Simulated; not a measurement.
Results of a calculation; reference values are marked as such.
Kinetic energies: the exact non-interacting value of the Kohn-Sham orbitals and orbital-free approximations, as 100 (|E| - |E exact|)/|E exact|, negative where the magnitude is too small. Species: Be2+ [He]; Mn [Ar] 3d5 4s2; K+ [Ar]; Bk4+ [Rn] 5f7. Level of theory: non-relativistic Kohn-Sham, r2SCAN, spin-polarised, spherical densities, point nucleus; meta-GGA in the generalised Kohn-Sham scheme (a radial shooting solver on a logarithmic mesh with Libxc functionals). Every spin shell is full or empty, so the densities are truly spherical. Functionals are evaluated on that one density, not self-consistently.

functional          Be2+       Mn       K+     Bk4+
exact (hartree)  13.6193  1150.06  599.114  29096.6
Thomas-Fermi       -9.31    -6.60    -6.96    -4.32
von Weizsacker     0.00   -47.25   -42.43   -66.80
TF + vW           +90.69   +46.15   +50.62   +28.88
TF + vW/9          +1.81    -0.74    -0.56    -0.63
TF + vW/5         +10.69    +3.95    +4.56    +2.32
LC94               +1.38    +0.01    +0.16    +0.05
APBEK              +1.26    +0.11    +0.28    +0.07
revAPBEK           +2.14    +0.39    +0.60    +0.19
Thakkar            +1.62    -0.36    -0.11    -0.81
LKT               +61.30   +25.49   +28.60   +14.83
DePristo-Kress     +1.85    -0.07    +0.09    -0.18
Ernzerhof          +5.48    -0.29    -0.01    -0.44

Cost: 4 timed runs behind this took 0.12 to 0.45 s of wall time each, on one thread (processor not recorded).
